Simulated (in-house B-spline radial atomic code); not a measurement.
Successive ionisation energies of einsteinium; each step leads to the configuration of the next row (after the last: [Ar] 3d10). NIST's values go from ground level to ground level; the uncertainty of those that are theory runs from under 0.1 % in few-electron ions to several per cent in heavy many-electron ones. Computed with a radial B-spline atomic code at the basis-set limit: non-relativistic Hartree-Fock, average of the configuration, point nuclei.

This level leaves out relativity, spin-orbit splitting included, which matters for heavy ions.

```csv
ion,configuration,ionisation energy (eV),tabulated value (eV),computed minus tabulated (eV),highest orbital,largest mean radius (bohr)
Es62+,[Kr] 4d1,4036.2,4120,-84,4d,0.29753
Es63+,[Ar] 3d10 4s2 4p6,4350.3,4456,-106,4p,0.2965
Es64+,[Ar] 3d10 4s2 4p5,4429.4,4537,-108,4p,0.29563
Es65+,[Ar] 3d10 4s2 4p4,?,?,?,?,?
Es66+,[Ar] 3d10 4s2 4p3,4588.9,4700,-111,4p,0.29389
Es67+,[Ar] 3d10 4s2 4p2,?,?,?,?,?
Es68+,[Ar] 3d10 4s2 4p1,4750.1,5350,-600,4p,0.29219
Es69+,[Ar] 3d10 4s2,4945.7,5600,-654,4s,0.29134
Es70+,[Ar] 3d10 4s1,5029.1,5690,-661,4s,0.2903
```

Question: Fill in the row of Es65+.

Answer: ionisation energy (eV): 4508.9; tabulated value (eV): 4620; computed minus tabulated (eV): -111; highest orbital: 4p; largest mean radius (bohr): 0.29476.

Question: Fill in the row of Es67+.

Answer: ionisation energy (eV): 4669.2; tabulated value (eV): 5260; computed minus tabulated (eV): -591; highest orbital: 4p; largest mean radius (bohr): 0.29304.

Timing: 10 timed runs behind this took 0.04 to 0.07 s of wall time each (median 0.06 s), on one thread (processor not recorded).
